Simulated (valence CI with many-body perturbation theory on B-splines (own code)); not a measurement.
Forbidden lines of Md XX

Method: valence CI with perturbative core correlation (CI+MBPT): four valence electrons over a frozen Dirac-Fock core [Xe] 4f14 5d10, radial functions for each j: 7 s, 7 p, 7 d, 7 f, 4 g, 2 h, with the one-electron correlation potential Σ1 (screened to all orders), the two-electron term Σ2, the three-electron term Σ3, Breit, model QED; selected single and double excitations, second order for the rest, scaled by the run's own slope (own B-spline code, finite nucleus).

No measured spectrum was set against this ion. As an estimate, terms of the open shell hold to a few per cent of their energy, and close levels can change places; configurations with another count of f electrons can be misplaced by thousands of cm⁻¹.

Lines 1 to 50 of 85 in falling wavelength, among levels below 54.715 eV, chosen from the decays that carry over 1 % of a level's rate. Wavelengths and rates use the calculated energies, so an error of 2000 cm⁻¹ moves a line at 9666 Å by 19 % and its rate by three times that or more. Electric multipoles are in the length gauge, E1 and E2 with the static RPA response of the core. Weak lines are less certain than strong ones. Lines between different terms over intervals too small for the method are left out, as are lines whose strength nearly cancels. Where a level lies close to another of its J and parity, the split of strength between their lines is uncertain.

Levels are named by their leading jj configuration (3d3/2^4 stands for four electrons in 3d with j = 3/2), which in mixed levels can hold well under half, so a name can repeat and another be missing. Letters in brackets count levels of one name in rising energy.

```
λ vac (Å)                       Upper                       Lower  Type   A (s⁻¹)  Branch %
    12570      (5f5/2 5f7/2 6s^2) J=1      (5f5/2 5f7/2 6s^2) J=2    M1  4.91e+00       4.1
     9666          (5f5/2^2 6s^2) J=2          (5f5/2^2 6s^2) J=4    E2  7.24e-04     100.0
     9381  (5f5/2^2 5f7/2 6s) J=8 [a]  (5f5/2^2 5f7/2 6s) J=7 [a]    M1  3.67e+01     100.0
     8728  (5f5/2^2 5f7/2 6s) J=8 [b]  (5f5/2^2 5f7/2 6s) J=7 [b]    M1  2.43e+01       7.4
     7023  (5f5/2 5f7/2^2 6s) J=8 [a]  (5f5/2 5f7/2^2 6s) J=7 [a]    M1  2.32e+01       4.9
     6030      (5f5/2 5f7/2 6s^2) J=1          (5f5/2^2 6s^2) J=0    M1  6.86e+01      57.0
     6008      (5f5/2 5f7/2 6s^2) J=2      (5f5/2 5f7/2 6s^2) J=3    M1  3.07e+01       9.8
     5593      (5f5/2 5f7/2 6s^2) J=6      (5f5/2 5f7/2 6s^2) J=5    M1  9.30e+01     100.0
     4913      (5f5/2 5f7/2^2 6s) J=9  (5f5/2^2 5f7/2 6s) J=8 [b]    M1  8.39e+01      45.2
     4693      (5f7/2 6s^2 6p1/2) J=3      (5f5/2 6s^2 6p1/2) J=2    M1  1.07e+02      28.5
     4598      (5f5/2 6s^2 6p1/2) J=2          (5f7/2^2 6s^2) J=2    M1  5.89e+00       2.2
     4565          (5f7/2^2 6s^2) J=6      (5f5/2 5f7/2 6s^2) J=6    M1  6.67e+01      14.5
     4538          (5f7/2^2 6s^2) J=2      (5f5/2 5f7/2 6s^2) J=1    M1  7.79e+01      13.4
     4471      (5f5/2 5f7/2 6s^2) J=3          (5f5/2^2 6s^2) J=2    M1  2.21e+02      94.0
     4427  (5f5/2^2 5f7/2 6s) J=8 [b]  (5f5/2^2 5f7/2 6s) J=8 [a]    M1  1.35e+02      41.1
     4219  (5f5/2 5f7/2^2 6s) J=8 [a]  (5f5/2^2 5f7/2 6s) J=8 [b]    M1  9.61e+01      20.1
     3817      (5f5/2 5f7/2 6s^2) J=5          (5f5/2^2 6s^2) J=4    M1  3.98e+02     100.0
     3643      (5f5/2 6s^2 6p1/2) J=3          (5f7/2^2 6s^2) J=4    M1  1.45e+00       1.1
     3444          (5f7/2^2 6s^2) J=4      (5f5/2 5f7/2 6s^2) J=3    M1  2.85e+02      49.5
     3402          (5f7/2^2 6s^2) J=4      (5f5/2 5f7/2 6s^2) J=4    M1  2.44e+02      42.5
     3334          (5f7/2^2 6s^2) J=2      (5f5/2 5f7/2 6s^2) J=2    M1  3.28e+02      56.6
     3292          (5f5/2^2 6s^2) J=0          (5f5/2^2 6s^2) J=2    E2  6.21e-01     100.0
     3277  (5f5/2 5f7/2^2 6s) J=8 [a]  (5f5/2^2 5f7/2 6s) J=7 [c]    M1  2.47e+02      51.7
     3091      (5f5/2 5f7/2 6s^2) J=4          (5f5/2^2 6s^2) J=4    M1  1.42e+02      99.2
     3074  (5f5/2 5f7/2^2 6s) J=8 [b]  (5f5/2^2 5f7/2 6s) J=8 [b]    M1  1.12e+02      23.7
     3057      (5f5/2 5f7/2 6s^2) J=3          (5f5/2^2 6s^2) J=4    M1  1.42e+01       6.0
     3012      (5f7/2 6s^2 6p1/2) J=3      (5f5/2 6s^2 6p1/2) J=3    M1  2.08e+01       5.5
     3008  (5f5/2^2 5f7/2 6s) J=8 [b]  (5f5/2^2 5f7/2 6s) J=7 [a]    M1  1.69e+02      51.4
     2813          (5f7/2^2 6s^2) J=4      (5f5/2 5f7/2 6s^2) J=5    M1  3.99e+01       6.9
     2635      (5f7/2 6s^2 6p1/2) J=4      (5f5/2 6s^2 6p1/2) J=3    M1  6.43e+02      74.4
     2563      (5f5/2 5f7/2 6s^2) J=2          (5f5/2^2 6s^2) J=2    M1  2.83e+02      90.2
     2542  (5f5/2 5f7/2^2 6s) J=8 [b]  (5f5/2^2 5f7/2 6s) J=7 [c]    M1  6.41e+01      13.6
     2513          (5f7/2^2 6s^2) J=6      (5f5/2 5f7/2 6s^2) J=5    M1  3.94e+02      85.5
     2329      (5f5/2 5f7/2^2 6s) J=9  (5f5/2^2 5f7/2 6s) J=8 [a]    M1  1.02e+02      54.8
     2323      (5f7/2 6s^2 6p1/2) J=3          (5f7/2^2 6s^2) J=2    M1  3.81e+01      10.2
     2284      (5f5/2 6s^2 6p1/2) J=2      (5f5/2 5f7/2 6s^2) J=1    M1  1.08e+01       4.1
     2273  (5f5/2 5f7/2^2 6s) J=8 [b]  (5f5/2^2 5f7/2 6s) J=7 [b]    M1  2.91e+02      61.7
     2160  (5f5/2 5f7/2^2 6s) J=8 [a]  (5f5/2^2 5f7/2 6s) J=8 [a]    M1  2.98e+01       6.2
     2144          (5f7/2^2 6s^2) J=2      (5f5/2 5f7/2 6s^2) J=3    M1  1.66e+02      28.5
     2129      (5f5/2 5f7/2 6s^2) J=1          (5f5/2^2 6s^2) J=2    M1  4.60e+01      38.2
     1933      (5f5/2 6s^2 6p1/2) J=2      (5f5/2 5f7/2 6s^2) J=2    M1  1.45e+01       5.5
     1770      (5f5/2 6s^2 6p1/2) J=3      (5f5/2 5f7/2 6s^2) J=3    M1  4.76e+00       3.6
     1759      (5f5/2 6s^2 6p1/2) J=3      (5f5/2 5f7/2 6s^2) J=4    M1  7.44e+00       5.6
     1756  (5f5/2 5f7/2^2 6s) J=8 [a]  (5f5/2^2 5f7/2 6s) J=7 [a]    M1  8.12e+01      17.0
     1687          (5f7/2^2 6s^2) J=0      (5f5/2 5f7/2 6s^2) J=1    M1  1.86e+03      98.7
     1649      (5f7/2 6s^2 6p1/2) J=3          (5f7/2^2 6s^2) J=4    M1  1.17e+01       3.1
     1536      (5f7/2 6s^2 6p1/2) J=3      (5f5/2 5f7/2 6s^2) J=1    E2  5.33e+00       1.4
     1529      (5f7/2 6s^2 6p1/2) J=4          (5f7/2^2 6s^2) J=4    M1  9.60e+00       1.1
     1462      (5f5/2 6s^2 6p1/2) J=2      (5f5/2 5f7/2 6s^2) J=3    M1  8.35e+00       3.1
     1449          (5f7/2^2 6s^2) J=2          (5f5/2^2 6s^2) J=2    M1  5.84e+00       1.0
```

Time and hardware: the calculation behind this took 6.8 min of wall time on one thread of Intel Xeon at 2.3 GHz. The host was shared with other jobs.
